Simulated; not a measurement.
Results of a calculation; reference values are marked as such.
Exchange energies: the exact (Fock) value of the Kohn-Sham orbitals and density-functional approximations, in hartree. Species: Se4+ [Ar] 3d10 4s2; Hg [Hg]; B4+ 1s1. Level of theory: non-relativistic Kohn-Sham, r2SCAN, spin-polarised, spherical densities, point nucleus; meta-GGA in the generalised Kohn-Sham scheme (a radial shooting solver on a logarithmic mesh with Libxc functionals). Every spin shell is full or empty, so the densities are truly spherical. Functionals are evaluated on that one density, not self-consistently.

| functional | Se4+ | Hg | B4+ |
|---|---|---|---|
| exact | -84.1241 | -345.132 | -1.56052 |
| LDA | -79.377 | -332.07 | -1.3388 |
| B88 | -84.253 | -345.41 | -1.5474 |
| PBEsol | -82.015 | -338.99 | -1.4621 |
| RPBE | -84.088 | -344.42 | -1.5547 |
| PW86 | -84.268 | -343.86 | -1.5556 |
| OPTX | -84.904 | -351.72 | -1.5515 |
| G96 | -84.463 | -346.78 | -1.5546 |
| revTPSS | -83.522 | -342.07 | -1.5608 |
| SCAN | -84.365 | -345.37 | -1.5608 |
| Tao-Mo | -83.643 | -342.31 | -1.5610 |
| TASK | -82.057 | -338.87 | -1.5608 |

Time and hardware: 3 timed runs behind this took 0.09 to 0.43 s of wall time each, on one thread (processor not recorded).
